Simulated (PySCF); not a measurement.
# Finite-field polarisability of Rn²⁺ (radon, charge +2)

[Xe] 4f14 5d10 6s2 6p4, high-spin 3P determinant. All numbers are calculated (PySCF 2.14, scalar relativity through the core potential, in aug-cc-pwCVDZ-PP with ECP60MDF (6s5p4d1f, 48 functions)). Frozen: 5s2 5p6 5d10. Energy changes in a uniform field (μhartree):

```csv
axis,F (au),HF,MP2,CCSD,CCSD(T)
x,0.0036,-97.290,-96.538,-96.448,-96.503
x,0.0072,-389.181,-386.174,-385.815,-386.035
y,0.0035,-99.761,-99.957,-100.202,-100.276
y,0.007,-399.090,-399.875,-400.858,-401.151
```

By symmetry the remaining axis equals x.

(1) Derive α along x at CCSD(T) from the two fields.

(2) And the mean polarisability at each level?

Spin-orbit coupling is strong in this species (close to jj coupling), so the high-spin LS determinant is a model state, not a physical level.

A double-zeta set is small for polarisabilities.

Results:

(1) With ΔE = −αF²/2 − γF⁴/24, α = −(16 ΔE(F) − ΔE(2F))/(6F²) = 14.89 bohr³.

(2) The components xx, yy, zz at CCSD(T) are 14.89, 16.37, 14.89, the third axis being equal by symmetry to one of the two computed. Means: HF 15.44, MP2 15.37, CCSD 15.38, CCSD(T) 15.39 bohr³.
